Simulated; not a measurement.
Computed with an electronic-structure code on PBE0-D4/def2-TZVP structures; ΔE is electronic, products minus reactants. CBS: MP2 limit from def2 TZ/QZ plus the TZ coupled-cluster correction, frozen cores. This one scheme is used for every species. DFT in def2-TZVPP. One conformer a species, not always the lowest.

Consider the formal exchange of groups at the Si–C bond: `CC[Si]O[SiH3]` + `O=CO` → `O[Si]O[SiH3]` + `CCC=O`.

CCSD(T)/CBS gives -129.4 kJ/mol.

Task: Another level gave -116.9 kJ/mol. Which?
A. BLYP-D4/def2-TZVPP
B. revPBE-D4/def2-TZVPP
C. CAM-B3LYP-D4/def2-TZVPP
D. r2SCANh/def2-TZVPP

Result: A. BLYP-D4 -116.9, r2SCANh -122.2, CAM-B3LYP-D4 -126.8, revPBE-D4 -105.5 kJ/mol.

Largest T1 diagnostic among the species: 0.016.

From PBE to PBE0 (25 % exact exchange), in def2-TZVPP and without D4, ΔE moves by −4.3 kJ/mol. At CCSD(T), def2-SVP lies +22.4 kJ/mol from the extrapolated value and def2-TZVPP +2.5 kJ/mol. Leaving LDA and LC-ωPBE aside and taking each functional with its dispersion term where it has one, the values, not all of them listed here, spread over 25.5 kJ/mol, from B2PLYP to revPBE-D4. LDA lies +6.2 kJ/mol from PBE without D4.

CCSD(T)/CBS has its own doubt, a few kJ/mol and more with outer-core shells, so smaller differences from it don't rank the levels.

Wall-clock times of runs on species here (5 to 13 atoms): revPBE-D4/def2-TZVPP single point (4 runs), 0.95 to 2.1 s each; PBE0-D4/def2-TZVP vibrational analysis (4 runs), 49 s to 2.3 min each. They ran on 2 to 4 threads of various AMD EPYC and Arm Neoverse processors (where recorded). Some hosts were shared with other jobs. The program was a development build.
